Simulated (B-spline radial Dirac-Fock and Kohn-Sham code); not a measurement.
# Form factor and incoherent scattering function of Cf⁶⁴⁺

System: californium as Cf⁶⁴⁺, configuration [Ar] 3d10 4s2 4p4.

Input file task.json (cfg lists n, l and occupation; rrms is the nuclear radius in fm):

```json
{"items": [{
  "Z": 98,
  "q": 64,
  "cfg": [[1, 0, 2], [2, 0, 2], [2, 1, 6], [3, 0, 2], [3, 1, 6], [3, 2, 10], [4, 0, 2], [4, 1, 4]],
  "A": 251,
  "rrms": 5.8435,
  "do": ["scatter"],
  "s": [0.0, 0.05, 0.1, 0.15, 0.2, 0.25, 0.3, 0.35, 0.4, 0.45, 0.5, 0.6, 0.7, 0.8, 0.9, 1.0, 1.1, 1.2, 1.4, 1.6, 1.8, 2.0, 2.5, 3.0, 3.5, 4.0, 5.0, 6.0],
  "pz": [0, 0.1, 0.2, 0.3, 0.4, 0.5, 0.6, 0.8, 1.0, 1.2, 1.4, 1.6, 1.8, 2.0, 2.5, 3.0, 4.0, 5.0, 7.0, 10.0, 15.0, 20.0, 30.0, 40.0, 60.0, 100.0],
  "hv_scatter": [1000, 5000, 8047.8, 20000, 30000, 50000, 100000, 200000]
}]}
```

Run with: `python xray_run.py task.json out`

Model: configuration-average Dirac-Fock orbitals. Program: a B-spline atomic structure program. f₀ is the Fourier transform of the spherical electron density, S the Waller-Hartree incoherent function, and s = sin θ/λ. The electron scattering factor follows from the Mott-Bethe formula f_e = 0.023934 Å⁻¹·(Z − f₀)/s².

```csv
s (Å⁻¹),f₀,S,f_e (Å)
0,34.000,0.000,–
0.05,33.984,0.017,612.864
0.1,33.936,0.066,153.331
0.15,33.856,0.148,68.232
0.2,33.745,0.261,38.447
0.25,33.603,0.405,24.660
0.3,33.431,0.579,17.171
0.35,33.230,0.779,12.655
0.4,33.001,1.006,9.723
0.45,32.745,1.256,7.713
0.5,32.464,1.529,6.274
0.6,31.829,2.130,4.399
0.7,31.110,2.791,3.267
0.8,30.318,3.497,2.531
0.9,29.468,4.230,2.025
1,28.574,4.977,1.662
1.1,27.648,5.726,1.392
1.2,26.704,6.470,1.185
1.4,24.805,7.916,0.894
1.6,22.954,9.283,0.702
1.8,21.205,10.563,0.567
2,19.589,11.753,0.469
2.5,16.162,14.363,0.313
3,13.471,16.545,0.225
3.5,11.295,18.431,0.169
4,9.512,20.113,0.132
5,6.998,22.979,0.087
6,5.632,25.227,0.061
```

f₀ starts at the number of electrons, 34, and has fallen to half at s ≈ 2.38 Å⁻¹. The sum of ⟨r²⟩ over the electrons is 0.8710 bohr². For an ion f_e diverges as s goes to zero, because of the net charge.

Values without a named source are computed, but for edge energies of neutral atoms, which are taken from tables.
